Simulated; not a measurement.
One reagent, a row of partners

Four-centre ligand exchange: CH₄ meets different compounds of Al. Each row is one chosen step, not always the lowest open to these reactants.

Gas-phase electronic energies, without zero-point energy, by CCSD(T) at an estimated basis limit (MP2 extrapolated from triple and quadruple zeta, plus CCSD(T) − MP2 in triple zeta); the program, def2-TZVPP and QZVPP, frozen cores, on PBE0-D4/def2-TZVP structures. Extrapolation: Hartree–Fock as exp(−7.88 √X), correlation as X^−2.97. All energies, in eV, count from the separated reactants, without counterpoise correction; the start and end structures are the complexes reached by relaxing down from the saddle, and deeper ones may exist. Brackets give SMILES, or, where every atom is bracketed, only which atoms are joined. Steps whose reference was doubtful or whose search ended elsewhere are left out.

| reactants | products | broken | formed | start structure | saddle | end structure | saddle by PBE0-D4/TZ |
| --- | --- | --- | --- | --- | --- | --- | --- |
| AlH₃O₃ ([OH][Al]([OH])[OH]) + CH₄ | CH₅AlO₂ ([CH3][Al]([OH])[OH]) + H₂O, still joined by a dative Al–O bond | Al–O, C–H | Al–C, H–O | -0.090 | 1.427 | 0.505 | 1.207 |
| AlH₃O ([OH][AlH2]) + CH₄ | CH₅Al ([CH3][AlH2]) + H₂O, still joined by a dative Al–O bond | Al–O, C–H | Al–C, H–O | -0.089 | 1.476 | 0.691 | 1.255 |
| CH₃AlCl₂ ([CH3][Al]([Cl])[Cl]) + CH₄ | C₂H₆AlCl ([CH3][Al]([CH3])[Cl]) + HCl, still joined by a dative Al–Cl bond | Al–Cl, C–H | Al–C, Cl–H | -0.120 | ? | 1.452 | 1.666 |
| AlH₂Cl ([AlH2][Cl]) + CH₄ | CH₅Al ([CH3][AlH2]) + HCl, still joined by a dative Al–Cl bond | Al–Cl, C–H | Al–C, Cl–H | -0.114 | 1.884 | 1.569 | 1.666 |

Task: What is the height of the saddle for CH₃AlCl₂ ([CH3][Al]([Cl])[Cl]) + CH₄? (An estimate is asked for; the value comes from the calculation.)

Result: The calculation gives: 1.876 eV relative to the separated reactants, between the members at 1.476 and 1.884; above its start structure the barrier is 1.876 − (-0.120) ≈ 1.996 eV.

Task: How do the PBE0-D4 saddles lie against the coupled-cluster estimate?

Result: All lower, by 0.210 to 0.221 eV.

The T1 diagnostic stays at or below 0.013.

For scale, one of the runs: CCSD(T)/def2-TZVPP, 286 basis functions, launched by `dft run in.yaml --threads 8 --pin off --events-out ev --progress --plain --max-ram 19148MiB`. The run took 71 s on 8 CPU threads of an Intel Xeon Platinum 8488C (shared host), with 8.1 GiB of host memory at its peak.
